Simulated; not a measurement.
Pu47+, 47 electrons, occupied as [Kr] 4d10 4f1 (the NIST ground configuration).

All-electron calculation, scalar-relativistic Kohn-Sham, BLYP, spin-polarised, spherical densities, finite nucleus; open shells are filled with parallel spins first (spin-orbit coupling, left out, can overturn this in heavy ions); Fermi nuclear charge, rms radius 5.8948 fm. Program: a radial shooting solver on a logarithmic mesh with Libxc functionals.

Energy parts (eV):
| part | energy |
|---|---|
| total | -764773.47 |
| kinetic | 913322.27 |
| electron-nucleus | -1837646.03 |
| Hartree | 170486.90 |
| exchange-correlation | -10936.62 |

Orbitals (lengths in bohr, moments of r in powers of bohr; r(max) is where P^2 peaks; r(90%) holds 90 % of the orbital's charge):
orbital  occ.  eigenvalue (eV)    r(max)  r(90%)
1s down     1        -124358.0  0.007817  0.0245
1s up       1        -124358.0  0.007817  0.0245
2s up       1        -25210.42   0.04673  0.0868
2s down     1        -25210.34   0.04673  0.0868
2p up       3        -21181.40   0.04016  0.0851
2p down     3        -21181.33   0.04016  0.0851
3s up       1        -8003.873    0.1321   0.209
3s down     1        -8001.927    0.1321   0.209
3p up       3        -6885.633    0.1352   0.219
3p down     3        -6883.562    0.1352   0.219
3d up       5        -5956.951    0.1106   0.206
3d down     5        -5955.352    0.1106   0.206
4s up       1        -3453.279    0.2852   0.415
4s down     1        -3450.641    0.2853   0.415
4p up       3        -3057.392    0.3020   0.443
4p down     3        -3054.979    0.3020   0.443
4d up       5        -2692.433    0.2987   0.453
4d down     5        -2690.001    0.2988   0.453
4f up       1        -2354.271    0.2470   0.427
4f down     0        -2351.292    0.2471   0.427

The highest occupied level is 4f up at -2354.3 eV. Summed over all electrons, <r^2> = 2.471 bohr^2, which gives a Langevin (diamagnetic) susceptibility term of -1.96 x 10^-6 cm^3/mol.

Timing: the run behind this took 0.22 s on one thread (processor not recorded).
